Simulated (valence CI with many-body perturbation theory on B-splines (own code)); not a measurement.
Rg²⁸⁺: magnetic and hyperfine properties of the levels

Computed by configuration interaction combined with many-body perturbation theory (CI+MBPT): five valence electrons over a frozen Dirac-Fock core [Xe] 4f14 5d10, a basis of 7 s, 7 p, 7 d, 7 f, 4 g, 2 h functions for each j, with the one-electron correlation potential Σ1, the two-electron term Σ2, the three-electron term Σ3, Breit, model QED; selected CI, second order for the rest, scaled by the run's own slope (own B-spline code, finite nucleus).

The last digits are not significant, and no measured levels were compared; by estimate large intervals hold to a few tenths of a per cent, small ones and those within an open d or f shell to about a per cent. Among the levels kept, up to 1000 cm⁻¹ of a level comes from second order outside the variational space, and about a tenth of that is noise between levels of different J, which matters for small intervals. The start configuration was taken from a lighter ion of the sequence.

A/g_I is the dipole constant over the nuclear g factor μ/I (μ in nuclear magnetons, uniformly magnetised nucleus), B/Q the quadrupole constant per barn. Both hold the static response of the core; the bare values leave it out. Large factors of s and p1/2 electrons are usually good to 5 to 10 %; those of open d and f shells near neutrality can be off by tens of per cent, and small factors of p3/2, d and f electrons come from cancelling terms and can be off by a factor of two or in sign, in half-filled shells by more. B is blank for J = 1/2, where it vanishes, and for nearly pure S terms. Energies count from the lowest level.

Levels are named by their leading jj configuration (3d3/2^4 stands for four electrons in 3d with j = 3/2), which in mixed levels can hold well under half, so a name can repeat and another be missing. Letters in brackets count levels of one name in rising energy.

| Level | E (eV) | g | A/g_I (MHz) | A/g_I bare | B/Q (MHz/b) | B/Q bare |
| --- | --- | --- | --- | --- | --- | --- |
| (5f5/2^4 6s) J=7/2 | 0.000 | 0.583 | -189000 | -180000 | -4510 | -3400 |
| (5f5/2^5) J=5/2 | 1.092 | 0.719 | 7240 | 5590 | -6730 | -5080 |
| (5f5/2^4 6s) J=9/2 | 1.652 | 0.928 | 166000 | 158000 | -5040 | -3840 |
| (5f5/2^4 6s) J=3/2 | 3.072 | 0.580 | -326000 | -310000 | 3410 | 2670 |
| (5f5/2^4 6s) J=5/2 | 3.652 | 1.159 | 328000 | 314000 | 4400 | 3420 |
| (5f5/2^3 6s^2) J=9/2 | 4.019 | 0.808 | 4320 | 4600 | 905 | 774 |
| (5f5/2^3 5f7/2 6s) J=11/2 [a] | 6.670 | 1.041 | 102000 | 97700 | -2870 | -2320 |
| (5f5/2^4 5f7/2) J=7/2 [a] | 6.847 | 0.960 | 3920 | 3940 | -5610 | -4290 |
| (5f5/2^3 5f7/2 6s) J=9/2 [a] | 6.960 | 0.928 | -50000 | -46900 | -3600 | -2790 |
| (5f5/2^3 6s^2) J=3/2 | 7.088 | 0.776 | 4360 | 4390 | -579 | -479 |
| (5f5/2^4 5f7/2) J=5/2 [a] | 7.482 | 0.911 | 4580 | 4600 | -4120 | -2890 |
| (5f5/2^3 5f7/2 6s) J=1/2 [a] | 7.732 | -0.402 | -570000 | -545000 |  |  |
| (5f5/2^4 5f7/2) J=3/2 [a] | 7.928 | 0.875 | 4920 | 5260 | -1970 | -1280 |
| (5f5/2^3 5f7/2 6s) J=7/2 [a] | 8.083 | 0.944 | -84900 | -79700 | -5080 | -3800 |
| (5f5/2^3 5f7/2 6s) J=3/2 [a] | 8.446 | 0.752 | 16400 | 15400 | -3300 | -2360 |
| (5f5/2^4 6s) J=1/2 | 8.584 | 2.535 | 1610000 | 1530000 |  |  |
| (5f5/2^4 5f7/2) J=1/2 | 8.640 | -0.153 | 19000 | 11900 |  |  |
| (5f5/2^3 5f7/2 6s) J=13/2 [a] | 8.688 | 1.046 | 49200 | 47900 | 1140 | 553 |
| (5f5/2^3 5f7/2 6s) J=5/2 [a] | 8.815 | 0.900 | -40300 | -37700 | -4040 | -2870 |
| (5f5/2^4 5f7/2) J=9/2 [a] | 9.286 | 1.015 | 3140 | 3890 | -3260 | -2600 |
| (5f5/2^3 5f7/2 6s) J=9/2 [b] | 9.353 | 1.011 | 114000 | 109000 | -5200 | -3860 |
| (5f5/2^3 6s^2) J=5/2 | 9.408 | 0.802 | 4370 | 4540 | 465 | 387 |
| (5f5/2^4 5f7/2) J=15/2 | 9.477 | 0.996 | 3390 | 4110 | 2260 | 1060 |
| (5f5/2^3 5f7/2 6s) J=15/2 [a] | 9.493 | 1.048 | 47700 | 46500 | 5070 | 3360 |
| (5f5/2^3 5f7/2 6s) J=7/2 [b] | 9.504 | 1.279 | 213000 | 204000 | 6180 | 4480 |
| (5f5/2^3 5f7/2 6s) J=5/2 [b] | 9.776 | 1.467 | 196000 | 189000 | -90.8 | -451 |
| (5f5/2^3 5f7/2 6s) J=11/2 [b] | 9.847 | 0.899 | -71900 | -67900 | -320 | -352 |
| (5f5/2^4 5f7/2) J=11/2 [a] | 9.862 | 1.003 | 3260 | 4010 | -513 | -588 |
| (5f5/2^3 5f7/2 6s) J=17/2 | 10.330 | 1.089 | 105000 | 101000 | 6860 | 4590 |
| (5f5/2^4 5f7/2) J=13/2 | 10.367 | 1.006 | 3240 | 4060 | -80.6 | -473 |
| (5f5/2^4 5f7/2) J=7/2 [b] | 10.537 | 1.113 | 1830 | 3360 | 85.2 | -62.6 |
| (5f5/2^3 5f7/2 6s) J=13/2 [b] | 10.737 | 0.936 | -34000 | -31700 | 2340 | 1610 |
| (5f5/2^3 5f7/2 6s) J=7/2 [c] | 10.850 | 0.971 | 135000 | 129000 | -5260 | -3770 |
| (5f5/2^3 5f7/2 6s) J=3/2 [b] | 10.932 | 0.590 | 168000 | 160000 | 2120 | 1550 |
| (5f5/2^3 5f7/2 6s) J=15/2 [b] | 11.021 | 0.957 | -31500 | -29100 | 6480 | 4530 |
| (5f5/2^2 5f7/2 6s^2) J=11/2 [a] | 11.142 | 1.002 | 3320 | 3970 | 2960 | 2000 |
| (5f5/2^3 5f7/2 6s) J=5/2 [c] | 11.422 | 0.905 | 132000 | 126000 | -3960 | -2900 |
| (5f5/2^3 5f7/2 6s) J=5/2 [d] | 11.527 | 1.021 | -56500 | -52900 | 4580 | 3480 |
| (5f5/2^4 5f7/2) J=9/2 [b] | 11.642 | 1.110 | 1930 | 3520 | 3990 | 2690 |
| (5f5/2^3 5f7/2 6s) J=11/2 [c] | 11.683 | 1.170 | 144000 | 138000 | 344 | -192 |

Time and hardware: the calculation behind this took 22 min of wall time on one thread of Intel Xeon at 2.3 GHz. The host was shared with other jobs.
